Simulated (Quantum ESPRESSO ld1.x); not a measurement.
The run below uses ld1.x (Quantum ESPRESSO 7.5).

```
 &input
    zed=101.0,
    iswitch=1,
    rel=2,
    dft='RXC-VWN',
    config='[Ar] 3d5',
    rel_dist='energy',
    lsmall=.true.,
    prefix='ld1',
    max_out_wfc=37,
    file_charge='ld1.rho',
 /
```

Command: `OMP_NUM_THREADS=1 ld1.x < ld1.in > ld1.out`

It prints (banner and zero overlaps left out):

```
     Program LD1 v.7.5 starts

     --------------------------- All-electron run ----------------------------

     dirac relativistic calculation

     atomic number is101.00
     dft =RXC-VWN   lsd =0 sic =0 latt =0  beta=0.20 tr2=1.0E-14
     Exchange-correlation= RXC-VWN
                           (   3   2   0   0   0   0   0)
     mesh =2153 r(mesh) =  99.57185 a.u. xmin = -8.00 dx = 0.00800
     1 Ry =  13.60569312 eV, c = 137.03599908

     n l j   nl                  e(Ry)          e(Ha)          e(eV)
     Spin orbit split results
     1 0 0.5 1S 1( 2.00)    -11132.6018     -5566.3009   -151466.7637
     2 0 0.5 2S 1( 2.00)     -2528.6233     -1264.3116    -34403.6726
     2 1 0.5 2P 1( 2.00)     -2462.8252     -1231.4126    -33508.4436
     2 1 1.5 2P 1( 4.00)     -2012.9326     -1006.4663    -27387.3438
     3 0 0.5 3S 1( 2.00)      -957.9050      -478.9525    -13032.9620
     3 1 0.5 3P 1( 2.00)      -931.5581      -465.7791    -12674.4939
     3 1 1.5 3P 1( 4.00)      -815.0665      -407.5332    -11089.5446
     3 2 1.5 3D 1( 4.00)      -780.6435      -390.3218    -10621.1965
     3 2 2.5 3D 1( 1.00)      -757.3242      -378.6621    -10303.9204
     Averaged results
     1 0     1S 1( 2.00)    -11132.6018     -5566.3009   -151466.7637
     2 0     2S 1( 2.00)     -2528.6233     -1264.3116    -34403.6726
     2 1     2P 1( 6.00)     -2162.8968     -1081.4484    -29427.7104
     3 0     3S 1( 2.00)      -957.9050      -478.9525    -13032.9620
     3 1     3P 1( 6.00)      -853.8970      -426.9485    -11617.8611
     3 2     3D 1( 5.00)      -766.6519      -383.3260    -10430.8309

     final scf error:  6.9E-15 reached in  23 iterations

     Etot =  -57467.544471 Ry,  -28733.772236 Ha, -781885.774607 eV

     Ekin =   78206.446744 Ry,   39103.223372 Ha, 1064052.914640 eV
     Encl = -141565.950430 Ry,  -70782.975215 Ha,-1926102.878222 eV
     Eh   =    6328.643081 Ry,    3164.321540 Ha,   86105.575640 eV
     Exc  =    -436.683865 Ry,    -218.341933 Ha,   -5941.386664 eV

     normalization and overlap integrals

     s(1S/1S) =  1.000000  <r> =   0.0118  <r2> =    0.0002  r(max) =   0.0068
     s(2S/2S) =  1.000000  <r> =   0.0486  <r2> =    0.0029  r(max) =   0.0418
     s(2P/2P) =  1.000000  <r> =   0.0388  <r2> =    0.0019  r(max) =   0.0296
     s(2P/2P) =  1.000000  <r> =   0.0501  <r2> =    0.0031  r(max) =   0.0392
     s(3S/3S) =  1.000000  <r> =   0.1231  <r2> =    0.0175  r(max) =   0.1164
     s(3P/3P) =  1.000000  <r> =   0.1146  <r2> =    0.0154  r(max) =   0.1074
     s(3P/3P) =  1.000000  <r> =   0.1326  <r2> =    0.0204  r(max) =   0.1250
     s(3D/3D) =  1.000000  <r> =   0.1128  <r2> =    0.0148  r(max) =   0.0953
     s(3D/3D) =  1.000000  <r> =   0.1179  <r2> =    0.0161  r(max) =   0.0992

     ------------------------ End of All-electron run ------------------------
```

Run on one thread of a shared host, so times are rough (Intel(R) Xeon(R) Processor @ 2.60GHz): 0.61 s of CPU time, 0.63 s wall, 23 iterations on 2153 mesh points.
